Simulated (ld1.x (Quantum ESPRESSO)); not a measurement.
# uranium: RRKJ pseudisation with BLYP, scalar-relativistic reference atom.

* Element: uranium (U)
* Generator: ld1.x (Quantum ESPRESSO) 7.5
* Type: norm-conserving RRKJ (Kleinman–Bylander form)
* Functional: BLYP
* Relativity: scalar-relativistic
* Frozen core: [Rn]
* Valence charge: 6
* Reference configuration: 5f4 6d0 7s2 7p0
* Partial waves: 7s (bound): rc 2.70 bohr; 7p (bound, empty): rc 3.65 bohr; 6d (bound, empty): rc 3.40 bohr; 5f (bound): rc 2.00 bohr
* Local potential: all-electron potential smoothed inside 2.20 bohr (lloc = -1)
* Core correction: none

All-electron outer shells of the reference configuration (BLYP, scalar-relativistic, ld1.x):

| shell | level (eV) | outermost node (bohr) | outermost maximum (bohr) |
| --- | --- | --- | --- |
| 6s | -45.18 | 0.78 | 1.35 |
| 6p | -21.12 | 0.89 | 1.63 |
| 7s | -3.71 | 1.77 | 3.59 |
| 6d | -1.47 | 1.08 | 2.56 |
| 7p | -0.93 | 2.27 | 5.36 |
| 5f | -0.61 | 0.44 | 1.08 |

**Question.** Does the generator finish with these settings?

**Answer.** No. ld1.x (Quantum ESPRESSO) 7.5 stopped with "compute_chi: n is too large": the Bessel-function wave could not be built (negative determinant in compute_phi), and the routine for χ then failed on it.

Run time: the calculation behind this lasted 1.3 s of wall time on one thread (processor not recorded).
